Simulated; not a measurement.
Species: Th. Configuration: [Rn] 6d2 7s2. Method: scalar-relativistic Kohn-Sham, r2SCAN, spin-polarised, spherical densities, finite nucleus; open shells are filled with parallel spins first (spin-orbit coupling, left out, can overturn this in heavy ions); meta-GGA in the generalised Kohn-Sham scheme; Fermi nuclear charge, rms radius 5.7848 fm; computed with a radial shooting solver on a logarithmic mesh with Libxc functionals.

Normalised radial functions P(r) = r R(r), r in bohr:

```
   r/bohr * 6s up (the largest magnitude, 0.858, reaches the edge; | marks zero)
 0.002029                             |  *
 0.003279                             |   *
 0.005299                             |   *
 0.008564                             |  *
  0.01395                             |*
  0.02255                          *  |
  0.03644                       *     |
  0.05888                           * |
  0.09592                             |      *
    0.155                             |  *
   0.2505                 *           |
   0.4049                             |    *
   0.6543                             |             *
    1.066        *                    |
    1.723  *                          |
    2.784                      *      |
    4.499                             *
    7.329                             *
    11.84                             *
```

6s up: eigenvalue -46.945 eV, 5 radial nodes at r = 0.0160, 0.0655, 0.168, 0.372, 0.816 bohr, <r> = 1.55 bohr, 90 % of the charge inside 2.21 bohr.

The run behind this took 0.37 s on one thread (processor not recorded).
